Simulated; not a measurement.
Reactions of C₆H₁₂O, SMILES `C=COCCCC`.

Gas-phase electronic energies from the program, PBE0-D4/def2-TZVP geometries. CBS: MP2 limit from def2 TZ/QZ plus the TZ coupled-cluster correction, frozen cores. This one scheme is used for every species. Functionals use def2-TZVPP. For Se outer-core shells are correlated without core-valence functions, which leaves a few kJ/mol of doubt a bond. Scalar relativity is left out up to krypton. Each species was taken in one conformer, which may not be the lowest.

| reaction | PBE-D4 (kcal/mol) | HF/CBS(def2) (kcal/mol) | B2PLYP (kcal/mol) | CCSD(T)/CBS(def2) (kcal/mol) |
| --- | --- | --- | --- | --- |
| `C=COCCCC` + `BO` → `BOCCC` + `C=COC` | 10.3 | 8.0 | 9.8 | 11.6 |
| `C=COCCCC` + `F[SiH](F)O[SiH3]` → `C=C[SiH2]O[SiH](F)F` + `CCCCO` | -9.6 | -10.9 | -10.3 | -12.0 |
| `C=COCCCC` + `CSS` → `CCSSC` + `C=COCC` | -3.8 | -1.1 | -2.8 | -2.4 |
| `C=COCCCC` + CH₃SH → `CCSC` + `C=COCC` | -1.4 | 0.1 | -0.8 | -0.2 |
| `C=COCCCC` + `C[SiH](N)S` → `CN[SiH](C)S` + `C=COCCC` | 8.6 | 8.2 | 8.9 | 9.8 |
| `C=COCCCC` + CH₃OH → `CCCCO` + `C=COC` | -0.3 | -1.1 | -0.6 | 0.0 |
| `C=COCCCC` + `F[Si](F)(F)[SeH]` → `C=C[Se][Si](F)(F)F` + `CCCCO` | 1.4 | 1.6 | 1.0 | -0.4 |
| `C=COCCCC` + CH₃OH → `C=COCOC` + `CCC` | 2.2 | -0.2 | 1.6 | 3.7 |
| `C=COCCCC` + HCl → `C=COCCCl` + `CC` | 4.6 | 2.5 | 4.0 | 5.7 |
| `C=COCCCC` + `C#CBO` → `CC#CBO` + `C=COCCC` | -8.0 | -7.9 | -7.4 | -5.3 |

Largest T1 diagnostic: 0.015, for `C#CBO`.

Wall-clock times of runs on species here (2 to 19 atoms): PBE-D4/def2-TZVPP single point (25 runs), 0.25 to 11 s each on 2 to 4 threads, plus one NVIDIA H100 GPU for 6 of the runs; PBE0-D4/def2-TZVP vibrational analysis (17 runs), 1.5 s to 4.4 min each on 2 to 4 threads. They ran on various AMD EPYC, Arm Neoverse and Intel Xeon processors (where recorded). Some hosts and some GPUs were shared, and the program was a development build.
